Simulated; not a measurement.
`O[SiH](F)[SiH3]` + `O[SiH3]` → `O[SiH]([SiH3])O[SiH3]` + H–F at 400 K and 1 bar (ligand exchange at the Si–F bond).

Calculated with an electronic-structure code (gas phase, PBE0-D4/def2-TZVP geometries, no zero-point term in ΔE). CCSD(T)/CBS is the MP2 limit (def2-TZVPP, def2-QZVPP) plus CCSD(T) − MP2 in def2-TZVPP, frozen cores. This one scheme is used for every species. One conformer a species, not always the lowest.

| species | CCSD(T)/CBS energy (Eh) | H − E (kJ/mol) | S (J/(mol·K)) |
| --- | --- | --- | --- |
| `O[SiH](F)[SiH3]` | -756.23815 | 165.5 | 373.8 |
| `O[SiH3]` | -366.69042 | 120.0 | 276.4 |
| `O[SiH]([SiH3])O[SiH3]` | -1022.52413 | 249.8 | 467.3 |
| H–F | -100.39570 | 36.5 | 182.2 |

H − E and S are ideal-gas, rigid-rotor, harmonic terms from PBE0-D4/def2-TZVP, for one conformer and one mirror image of each species. 1 Eh = 2625.50 kJ/mol, R = 8.31446 J/(mol·K).

Task: By hand: ΔE, ΔH, ΔS and ΔG.

Result: ΔE = (-1022.52413) + (-100.39570) − (-756.23815) − (-366.69042) = 0.00874 Eh = 22.9 kJ/mol. Δ(H − E) = 249.8 + 36.5 − 165.5 − 120.0 = 0.8, so ΔH = 23.7 kJ/mol. ΔS = 467.3 + 182.2 − 373.8 − 276.4 = -0.7 J/(mol·K). ΔG = 23.7 − 400 × (-0.7)/1000 = 24.0 kJ/mol.

Task: By hand: the equilibrium constant, and the temperature at which ΔG would vanish if ΔH and ΔS stayed fixed.

Result: log₁₀ K = −ΔG/(RT ln 10) = -3.1. ΔH and −TΔS have one sign here, so there is no such temperature.

The number of gas molecules stays the same, so ΔS is small and ΔH decides. A doubt of 5 kJ/mol in ΔE shifts log₁₀ K by 0.7 here. Other conformers and mirror images would add mixing entropy, several J/(mol·K) or more a flexible species. Modes under 60 cm⁻¹, often nearly free rotors, make the harmonic entropy too high. These are equilibria of isolated gas molecules and say nothing of rates. Largest T1 diagnostic: 0.013 (customary marks: 0.02 for closed shells, 0.045 for open ones).

ΔS is within the doubt of such terms, so its sign, and with it that verdict, could turn.

Wall-clock times of runs on species here (2 to 13 atoms): CCSD(T)/def2-QZVPP single point, 0.75 s on 2 threads; CCSD(T)/def2-TZVPP single point (4 runs), 0.25 s to 2.3 min each on 2 threads, plus one NVIDIA H100 GPU for one of the runs; MP2/def2-QZVPP single point (3 runs), 4.3 to 41 s each on 2 threads, plus one NVIDIA H100 GPU for one of the runs; PBE0-D4/def2-TZVP vibrational analysis (4 runs), 1.2 s to 5 min each on 2 threads, plus one NVIDIA H100 GPU for one of the runs. The processor wasn't recorded. Some GPUs were shared, and the program was a development build.
